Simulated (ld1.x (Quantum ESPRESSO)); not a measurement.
# Pseudopotential generation for Ba (Z = 56): RRKJ, LDA (PZ), scalar-relativistic.

The input file (ld1.x (Quantum ESPRESSO) 7.5):

```
&input
   title='Ba', zed=56., rel=1, dft='PZ', iswitch=3,
   config='[Xe] 5d0 6s1 6p0',
   nld=3, rlderiv=4.55, eminld=-3.0, emaxld=5.0, deld=0.02
 /
 &inputp
   pseudotype=2, tm=.false., lloc=2,
   nlcc=.true., rcore=1.95,
   file_pseudopw='Ba.UPF', file_wfcaegen='ae.wfc', file_wfcncgen='nc.wfc', file_beta='beta', file_chi='chi'
 /
3
6S  1  0   1.00   0.00  3.05  3.05  0.0
6P  2  1   0.00   0.00  3.40  3.40  0.0
5D  3  2   0.00   0.00  4.20  4.20  0.0
 &test
   configts(1)='5d0 6s1 6p0'
 /
```

Command:

```bash
ld1.x < Ba.in > Ba.out
```

Resulting log (shortened: banner, matrices, multipoles, cross overlaps and the repeated all-electron block are left out):

```
[... start of the log left out ...]
     s(3S/3S) =  1.000000  <r> =   0.2924  <r2> =    0.0977  r(max) =   0.2657
     s(3P/3P) =  1.000000  <r> =   0.2903  <r2> =    0.0977  r(max) =   0.2624
     s(4S/4S) =  1.000000  <r> =   0.6742  <r2> =    0.5132  r(max) =   0.6217
     s(4P/4P) =  1.000000  <r> =   0.7160  <r2> =    0.5832  r(max) =   0.6535
     s(3D/3D) =  1.000000  <r> =   0.2667  <r2> =    0.0840  r(max) =   0.2148
     s(5S/5S) =  1.000000  <r> =   1.6330  <r2> =    2.9999  r(max) =   1.4728
     s(5P/5P) =  1.000000  <r> =   1.9116  <r2> =    4.1468  r(max) =   1.6689
     s(4D/4D) =  1.000000  <r> =   0.8009  <r2> =    0.7456  r(max) =   0.6957
     s(5D/5D) =  1.000000  <r> =   3.0986  <r2> =   11.2887  r(max) =   2.4282
     s(6S/6S) =  1.000000  <r> =   4.2705  <r2> =   20.4111  r(max) =   3.8082
     s(6P/6P) =  1.000000  <r> =   5.3016  <r2> =   31.4582  r(max) =   4.7691

     ------------------------ End of All-electron run ------------------------

     --------------------- Generating NC pseudopotential ---------------------

      Generating local pot.: lloc=2, matching radius rcloc =   4.2000

      Computing core charge for nlcc:

       r > 1.96 : true rho core
       r < 1.96 : rho core = a sin(br)/r    a=   4.05  b=   1.26

      Integrated core pseudo-charge :   9.59
     Message from routine compute phi:
     negative determinant

      ld=   0.433891 f2ae  0.374836 faenor  0.174157
           0        1252        1251   99.449334081535781

 %%%%%%%%%%%%%%%%%%%%%%%%%%%%%%%%%%%%%%%%%%%%%%%%%%%%%%%%%%%%%%%%%%%%%%%%%%%%%%
     Error in routine compute_chi (1):
     n is too large
 %%%%%%%%%%%%%%%%%%%%%%%%%%%%%%%%%%%%%%%%%%%%%%%%%%%%%%%%%%%%%%%%%%%%%%%%%%%%%%

     stopping ...
```

The run stopped because the Bessel-function wave could not be built (negative determinant in compute_phi), and the routine for χ then failed on it.

The run took about 0.11 s on one core of a shared server CPU.
